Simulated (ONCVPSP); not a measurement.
# aluminium (Al) ONCV: all-electron and pseudo phase curves

aluminium, optimised norm-conserving Vanderbilt (ONCV), made with ONCVPSP 4.0.1 (LDA (Perdew-Zunger), scalar-relativistic). Core [Ne], reference 3s2 3p1. Waves: 3s: rc 2.05 bohr, ncon 3, nbas 7, qcut 3.1 1/bohr, 2 projectors, debl 1.6 Ha; 3p: rc 2.60 bohr, ncon 4, nbas 8, qcut 3.5 1/bohr, 2 projectors, debl 2.4 Ha; d scattering state at 0.14 Ha: rc 2.40 bohr, ncon 3, nbas 7, qcut 3.7 1/bohr, 2 projectors, debl 3.7 Ha. Local part: polynomial inside 1.40 bohr (lpopt 5, dvloc0 4 Ha). Core correction: Teter function, fcfact 5.75, rcfact 1.1.

The phase is arctan(r·R′/R) of the radial function R(r), unwrapped; energies in Ha, scanned from -2 to 5 Ha. A pole is an energy at which the radial function vanishes at the test radius. The pseudo phase is shifted by a multiple of π to meet the all-electron one at the reference energy, and phase errors are pseudo minus all-electron; the curves can meet again beyond the range given. Levels narrower than the energy grid can be missing from the lists of poles.

Question: For each channel, where are the poles, and over which energies does the pseudopotential scatter like the atom?

Answer:

| channel | radius (bohr) | reference energy (Ha) | poles, all-electron | poles, pseudo | unbroken range about the reference energy with phases within 0.05 rad | phase error 1 Ha above the reference energy (rad) |
| --- | --- | --- | --- | --- | --- | --- |
| s | 2.08 | -0.29 | 1.23 | 1.23, 4.92 | below 2.9 | -0.000 |
| p | 2.65 | -0.10 | 0.69, 3.94 | 0.69, 3.87 | below 4.8 | -0.002 |
| d | 2.43 | 0.14 | 1.31, 4.53 | 1.35, 4.58 | below 2.0 | +0.010 |

Phases in the p channel:

| E (Ha) | all-electron | pseudo |
| --- | --- | --- |
| -1.98 | 1.316 | 1.314 |
| -1.80 | 1.297 | 1.295 |
| -1.62 | 1.274 | 1.272 |
| -1.44 | 1.244 | 1.243 |
| -1.26 | 1.206 | 1.205 |
| -1.08 | 1.153 | 1.152 |
| -0.90 | 1.075 | 1.073 |
| -0.72 | 0.947 | 0.945 |
| -0.54 | 0.709 | 0.708 |
| -0.36 | 0.217 | 0.216 |
| -0.18 | -0.528 | -0.529 |
| 0.00 | -1.034 | -1.034 |
| 0.18 | -1.282 | -1.282 |
| 0.36 | -1.419 | -1.420 |
| 0.54 | -1.510 | -1.511 |
| 0.72 | -1.580 | -1.582 |
| 0.90 | -1.643 | -1.644 |
| 1.08 | -1.707 | -1.709 |
| 1.26 | -1.784 | -1.786 |
| 1.44 | -1.893 | -1.896 |
| 1.62 | -2.085 | -2.090 |
| 1.80 | -2.519 | -2.527 |
| 1.98 | -3.407 | -3.412 |
| 2.16 | -4.045 | -4.045 |
| 2.34 | -4.307 | -4.307 |
| 2.52 | -4.435 | -4.436 |
| 2.70 | -4.511 | -4.512 |
| 2.88 | -4.563 | -4.564 |
| 3.06 | -4.600 | -4.602 |
| 3.24 | -4.630 | -4.633 |
| 3.42 | -4.655 | -4.659 |
| 3.60 | -4.676 | -4.681 |
| 3.78 | -4.696 | -4.702 |
| 3.96 | -4.714 | -4.722 |
| 4.14 | -4.732 | -4.743 |
| 4.32 | -4.750 | -4.766 |
| 4.50 | -4.769 | -4.792 |
| 4.68 | -4.791 | -4.824 |
| 4.86 | -4.816 | -4.867 |

Run time: the ONCVPSP run behind this took 3.2 s of wall time on one thread (processor not recorded).
